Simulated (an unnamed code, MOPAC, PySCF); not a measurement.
Donor–acceptor adduct: BFH2 (SMILES BF) (first 4 atoms) with H2O (SMILES O); geometry from B3LYP-D3(BJ)/def2-TZVP, rigid monomers moved along the line of their centres of mass till B1···O5 is 2.46 Å.
(charge 0, multiplicity 1):
```xyz
7

B     -0.321     0.543     1.322
F     -0.586    -0.692     0.776
H      0.714     1.048     0.981
H     -1.281     1.233     1.531
O      0.295     0.180     3.678
H      1.040    -0.438     3.652
H     -0.453    -0.298     4.064
```

Interaction energies are E(AB) − E(A) − E(B) at the monomers' geometry in the complex; basis-set methods are counterpoise corrected. Rows marked so take none.

Cores are frozen in the correlated methods. CBS(a, b) extrapolates the correlation energy as X⁻³ and adds the Hartree–Fock energy of set b. Rows in 6-311+G**, 6-31G*, STO-3G carry no dispersion term and start afresh at each structure (6-31G* with six Cartesian d functions). MP2/6-31G* freezes PySCF's default core. The state that PM3, PM7 reach isn't checked; PM7 holds dispersion and hydrogen-bond terms.

The values were computed with the unnamed code (Gaussian basis) for Hartree–Fock, density functionals and correlated methods; MOPAC for PM3, PM7 (differences of heats of formation); PySCF for 6-311+G** rows, 6-31G* rows, STO-3G rows, the dispersion terms. Values without a source in brackets are computed.

Other levels give for the interaction energy: PBE/def2-TZVPPD -37.2; B3LYP/def2-TZVPPD -32.4; B3LYP-D3(BJ)/def2-TZVPPD -37.1; wB97M-V/def2-TZVPPD -38.3; CCSD(T)/CBS(aug-cc-pVDZ, aug-cc-pVTZ) -36.1 kJ/mol.

Common cheap choices:

| level | interaction energy (kJ/mol) | less -36.1 (CCSD(T)/CBS(aug-cc-pVDZ, aug-cc-pVTZ)) |
|---|---|---|
| PM3 | -34.1 | 1.9 |
| PM7 | -23.1 | 13.0 |
| HF/STO-3G (no counterpoise) | -43.9 | -7.9 |
| HF/6-31G* | -34.8 | 1.3 |
| B3LYP/6-31G* (no counterpoise) | -48.9 | -12.8 |
| B3LYP/6-311+G** (no counterpoise) | -36.5 | -0.4 |
| M06-2X/6-31G* (no counterpoise) | -52.9 | -16.8 |
| MP2/6-31G* (no counterpoise) | -49.3 | -13.2 |

The unnamed code is a quantum-chemistry and plane-wave program.
